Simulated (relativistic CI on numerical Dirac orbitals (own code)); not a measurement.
## Electric-dipole lines of Cn LVI

These numbers are calculated, not measured: Dirac-Coulomb-Breit CI, orbitals from a KLI potential per configuration, QED by a radiative potential, unscaled Slater integrals (own radial code, finite nucleus).

CI space (outside the closed core [Ar] 3d10): 4s2.4p6.4d10.4f11, 4s2.4p6.4d9.4f12, 4s2.4p6.4d8.4f13, 4s2.4p6.4d10.4f10.5s, 4s2.4p6.4d10.4f9.5s2, 4s2.4p5.4d10.4f12, 4s2.4p6.4d10.4f10.5p, 4s2.4p6.4d10.4f10.5d, 4s2.4p4.4d10.4f13, 4s.4p6.4d10.4f12, 4s2.4p5.4d9.4f13, 4p6.4d10.4f13, 4s.4p6.4d9.4f13, 4s.4p5.4d10.4f13, 4s.4p6.4d10.4f11.5s, 4p6.4d10.4f12.5s. Levels of other configurations are missing.

| λ vac (nm) | Lower | Upper | A (s⁻¹) | E lower (10³ cm⁻¹) | E upper (10³ cm⁻¹) |
| --- | --- | --- | --- | --- | --- |
| 2.3040 | 4s2.4p6.4d10.4f11 4I°_15/2 [1] | 4s2.4p6.4d9.4f12 4H_13/2 [111] | 8.19e+12 | 0.0 | 4340.3 |
| 2.3128 | 4s2.4p6.4d10.4f11 2H°_11/2 [3] | 4s2.4p6.4d9.4f12 2G_9/2 [126] | 6.21e+12 | 69.3 | 4393.1 |
| 2.3130 | 4s2.4p6.4d10.4f11 4I°_13/2 [7] | 4s2.4p6.4d9.4f12 2I_13/2 [200] | 9.32e+11 | 298.8 | 4622.2 |
| 2.3369 | 4s2.4p6.4d10.4f11 4I°_13/2 [7] | 4s2.4p6.4d9.4f12 4H_11/2 [181] | 4.39e+12 | 298.8 | 4577.9 |
| 2.3399 | 4s2.4p6.4d10.4f11 2G°_9/2 [2] | 4s2.4p6.4d9.4f12 2F_7/2 [108] | 5.63e+12 | 47.7 | 4321.4 |
| 2.3406 | 4s2.4p6.4d10.4f11 2F°_7/2 [6] | 4s2.4p6.4d9.4f12 2D_5/2 [132] | 5.41e+12 | 178.3 | 4450.6 |
| 2.3475 | 4s2.4p6.4d10.4f11 2D°_5/2 [5] | 4s2.4p6.4d9.4f12 2P_3/2 [127] | 4.67e+12 | 142.9 | 4402.8 |
| 2.3506 | 4s2.4p6.4d10.4f11 2K°_15/2 [11] | 4s2.4p6.4d9.4f12 2I_13/2 [200] | 4.47e+12 | 367.9 | 4622.2 |
| 2.3731 | 4s2.4p6.4d10.4f11 2G°_9/2 [2] | 4s2.4p6.4d9.4f12 2G_9/2 [88] | 4.23e+12 | 47.7 | 4261.6 |
| 2.3821 | 4s2.4p6.4d10.4f11 2F°_7/2 [6] | 4s2.4p6.4d9.4f12 2F_7/2 [123] | 2.98e+12 | 178.3 | 4376.3 |
| 2.3937 | 4s2.4p6.4d10.4f11 2P°_3/2 [4] | 4s2.4p6.4d9.4f12 2P_3/2 [87] | 2.90e+12 | 79.4 | 4257.1 |
| 2.4091 | 4s2.4p6.4d10.4f11 2H°_11/2 [3] | 4s2.4p6.4d9.4f12 2H_11/2 [71] | 3.41e+12 | 69.3 | 4220.3 |
| 2.4151 | 4s2.4p6.4d10.4f11 4I°_15/2 [1] | 4s2.4p6.4d9.4f12 4I_15/2 [60] | 2.80e+12 | 0.0 | 4140.6 |
| 2.4197 | 4s2.4p6.4d10.4f11 2L°_17/2 [18] | 4s2.4p6.4d9.4f12 2L_17/2 [174] | 1.12e+12 | 437.5 | 4570.2 |
| 2.4356 | 4s2.4p6.4d10.4f11 2I°_13/2 [16] | 4s2.4p6.4d9.4f12 2I_13/2 [156] | 2.13e+12 | 421.4 | 4527.3 |
| 2.4356 | 4s2.4p6.4d10.4f11 4I°_13/2 [7] | 4s2.4p6.4d9.4f12 2I_13/2 [128] | 9.59e+11 | 298.8 | 4404.5 |
| 2.4440 | 4s2.4p6.4d10.4f11 2H°_9/2 [8] | 4s2.4p6.4d9.4f12 4G_9/2 [131] | 1.35e+12 | 345.0 | 4436.6 |
| 2.4672 | 4s2.4p6.4d10.4f11 2P°_3/2 [4] | 4s2.4p6.4d9.4f12 2D_5/2 [59] | 1.54e+12 | 79.4 | 4132.7 |
| 2.4762 | 4s2.4p6.4d10.4f11 2D°_5/2 [5] | 4s2.4p6.4d9.4f12 2F_7/2 [66] | 1.19e+12 | 142.9 | 4181.4 |
| 2.4878 | 4s2.4p6.4d10.4f11 2G°_9/2 [2] | 4s2.4p6.4d9.4f12 4G_11/2 [57] | 6.78e+11 | 47.7 | 4067.3 |

Terms are leading LS components. Brackets give the number of a level in order of energy, since labels repeat. The list gives strong lines, with weight on those to low levels, without lines whose two gauges differ by over a factor of 2.5, among the lowest 200 of 2710 levels, so that lines to higher ones, which can be the strongest, are missing. Levels whose partners in the same complex of configurations lie outside the list can be far off, and so can their lines. Rates are taken at the computed energies, electric ones in the length gauge.

At this charge energies of transitions that change n are usually good to better than 1 %, and those within a shell (Δn = 0) to a few per cent.

LS names give the leading component of a level, which can be under half, so a name can repeat, a term be missing and a line seem to break the LS rules.

Time and hardware: the run behind this needed 1.3 s on one thread (processor not recorded).
